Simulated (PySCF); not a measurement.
Telling isomers of C$_{3}$H$_{10}$OSi$_{4}$ apart by NMR

[PySCF 2.14: structure optimised with GFN2-xTB; σ from GIAO-PBE0/pcSseg-1; rapidly exchanging positions averaged; single conformer; relativity neglected; no solvent model]

δ = σ(ref) − σ, references computed at the same level: TMS for 1H (σ = 31.72 ppm), 13C (σ = 186.93 ppm). Where no couplings were computed, multiplicities follow the n + 1 count of equivalent neighbours, and m marks all less simple cases (inequivalent or close neighbours, rings, F or P nearby). Shifts are as computed. Against solution values, carbons near 30 ppm lie about +3 ppm off and those near 130 ppm about +5 ppm. Of 1211 compounds with measured shifts, 218 miss one by over three times the rms of a fit or turn the order of signals round; such compounds aren't used in these exercises.

(1) Tabulate the signals of `C#C[Si@H]1[SiH2][Si@H](OC)[SiH2]1`, `C=C(C=O)[SiH]1[SiH2][SiH2][SiH2]1`, `C#C[Si@@H]1[SiH2][SiH2][Si@@H]1OC`, `C=C[Si]1(C=O)[SiH2][SiH2][SiH2]1`, `C=C[Si@H]1[SiH2][Si@@H](C=O)[SiH2]1` and their relative energies.

(2) What is the quickest way to tell C#C[Si@@H]1[SiH2][SiH2][Si@@H]1OC from C=C[Si@H]1[SiH2][Si@@H](C=O)[SiH2]1?

(3) What is the quickest way to tell C#C[Si@@H]1[SiH2][SiH2][Si@@H]1OC from C=C[Si]1(C=O)[SiH2][SiH2][SiH2]1?

(4) What is the quickest way to tell C#C[Si@H]1[SiH2][Si@H](OC)[SiH2]1 from C=C(C=O)[SiH]1[SiH2][SiH2][SiH2]1?

## Answers

(1) 
```json
{"SMILES": "C#C[Si@H]1[SiH2][Si@H](OC)[SiH2]1", "carbon types": "1×C 1×CH 1×CH3", "δC": "109.9, 85.6, 55.3", "δH": "6.37 (m, 1H), 5.11 (m, 1H), 4.39 (m, 2H), 4.12 (m, 2H), 3.60 (s, 3H), 2.24 (d, 1H)", "E rel. (kcal/mol)": "13.4"}
{"SMILES": "C=C(C=O)[SiH]1[SiH2][SiH2][SiH2]1", "carbon types": "1×C 1×CH 1×CH2", "δC": "205.8, 164.2, 155.8", "δH": "9.70 (s, 1H), 7.40 (br s, 1H), 7.04 (br s, 1H), 4.74 (m, 1H), 4.67 (m, 1H), 4.26 (m, 1H), 4.23 (m, 2H), 3.98 (m, 2H)", "E rel. (kcal/mol)": "0.0"}
{"SMILES": "C#C[Si@@H]1[SiH2][SiH2][Si@@H]1OC", "carbon types": "1×C 1×CH 1×CH3", "δC": "110.3, 85.5, 54.7", "δH": "6.42 (m, 1H), 4.89 (m, 1H), 4.30 (m, 1H), 4.23 (m, 1H), 4.10 (m, 1H), 3.92 (s, 3H), 3.92 (m, 1H), 2.27 (d, 1H)", "E rel. (kcal/mol)": "13.4"}
{"SMILES": "C=C[Si]1(C=O)[SiH2][SiH2][SiH2]1", "carbon types": "2×CH 1×CH2", "δC": "258.3, 149.6, 139.8", "δH": "12.95 (s, 1H), 7.07 (m, 1H), 6.90 (m, 1H), 6.34 (m, 1H), 4.27 (m, 2H), 4.25 (m, 1H), 4.24 (m, 1H), 4.21 (m, 2H)", "E rel. (kcal/mol)": "12.3"}
{"SMILES": "C=C[Si@H]1[SiH2][Si@@H](C=O)[SiH2]1", "carbon types": "2×CH 1×CH2", "δC": "261.0, 141.7, 139.5", "δH": "13.17 (d, 1H), 7.45 (m, 1H), 6.47 (m, 1H), 6.27 (m, 1H), 5.13 (m, 1H), 4.92 (m, 1H), 4.24 (m, 2H), 4.10 (m, 2H)", "E rel. (kcal/mol)": "10.5"}
```

Energies are electronic energies at PBE0/pcSseg-1 on these geometries, without zero-point or thermal terms, each for the one conformer computed, which needn't be the lowest.

(2) Both give the same number of carbon signals, but DEPT or the intensities differ. The first has an alkyne carbon (C) at 85.5 ppm, the second a carbonyl carbon (CH) at 261.0 ppm. Their most deshielded carbons lie at 110.3 and 261.0 ppm. In the proton spectra the most deshielded non-exchanging signals are 6.42 (m, 1H) and 13.17 (d, 1H).

(3) Both give the same number of carbon signals, but DEPT or the intensities differ. The first has an alkyne carbon (C) at 85.5 ppm, the second a carbonyl carbon (CH) at 258.3 ppm. Their most deshielded carbons lie at 110.3 and 258.3 ppm. In the proton spectra the most deshielded non-exchanging signals are 6.42 (m, 1H) and 12.95 (s, 1H).

(4) Both give the same number of carbon signals, but DEPT or the intensities differ. The first has a terminal alkyne carbon (CH) at 109.9 ppm, the second an aldehyde carbonyl carbon (CH) at 205.8 ppm. In the proton spectra the most deshielded non-exchanging signals are 6.37 (m, 1H) and 9.70 (s, 1H).

Run times: 5 timed runs behind this (PBE0/pcSseg-1 NMR shielding; inputs of 18 atoms) needed 43 s to 2.4 min of wall time each (median 51 s), on one thread of various Intel Xeon processors. The hosts were shared with other jobs.
